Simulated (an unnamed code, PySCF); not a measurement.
H₆GeSi₂, singlet, at a GFN2-xTB geometry. Base run: CASSCF(6,4)/6-31G in PySCF.

Here is a job for PySCF.
```python
from pyscf import gto, scf, mcscf
import numpy

mol = gto.Mole()
mol.atom = '''
    Ge   -0.099226    0.054707    0.856807
    Si    0.827658    1.574241   -0.761151
    H     0.752946    2.972074   -0.298939
    H     0.279248    1.602799   -2.125728
    H     2.267120    1.303304   -0.920419
    Si   -0.667870   -1.664950   -0.726721
    H     0.515498   -2.485340   -1.035812
    H    -1.221821   -1.260679   -2.028160
    H    -1.654787   -2.612870   -0.178563
'''
mol.basis = '6-31g'
mol.charge = 0
mol.spin = 0
mol.verbose = 4
mol.build()

mf = scf.RHF(mol)
mf.kernel()
mc = mcscf.CASSCF(mf, 4, 6)
mc.fix_spin_(ss=0.0)
mc.kernel()
occ = numpy.linalg.eigvalsh(mc.fcisolver.make_rdm1(mc.ci, mc.ncas, mc.nelecas))[::-1]
ss = mc.fcisolver.spin_square(mc.ci, mc.ncas, mc.nelecas)[0]
print('natural occupations', occ.round(4), ' <S^2>', round(ss, 4))
```

All rows were run with PySCF.

Each row names what was changed in the base input (with any setting that the change needs).

| change | ΔE vs base (kcal/mol) | natural occupations | <S^2> of the state |
|---|---|---|---|
| base | 0.000 | 2.00 2.00 1.95 0.05 | 0.00 |
| active space = 4 electrons, 3 orbitals | 0.269 | 2.00 1.96 0.04 | 0.00 |
| active space = 2 electrons, 4 orbitals | ___ | ___ | 0.00 |
| orbitals = fixed (CASCI); correction = SC-NEVPT2 | -204.9 | 2.00 2.00 1.98 0.02 | 0.00 |
| correction = SC-NEVPT2 | ___ | 2.00 2.00 1.95 0.05 | 0.00 |
| orbitals = fixed (CASCI) | 6.37 | 2.00 2.00 1.98 0.02 | 0.00 |
| active space = 10 electrons, 8 orbitals | -14.32 | 2.00 2.00 1.98 1.97 1.94 0.05 0.03 0.02 | 0.00 |
| solver = newton | -0.018 | 2.00 2.00 1.95 0.05 | 0.00 |
| fix_spin_ = off | 0.000 | 2.00 2.00 1.95 0.05 | 0.00 |
| conv_tol = 1e-5 | 0.271 | 2.00 2.00 1.96 0.04 | 0.00 |

Task: What belongs in the gaps?

Result: 
- active space = 2 electrons, 4 orbitals, ΔE vs base (kcal/mol): -3.26
- active space = 2 electrons, 4 orbitals, natural occupations: 1.94 0.05 0.01 0.00
- correction = SC-NEVPT2, ΔE vs base (kcal/mol): -203.8

Active orbitals are taken around the Fermi level unless the row says otherwise; CASSCF can end in different local minima.
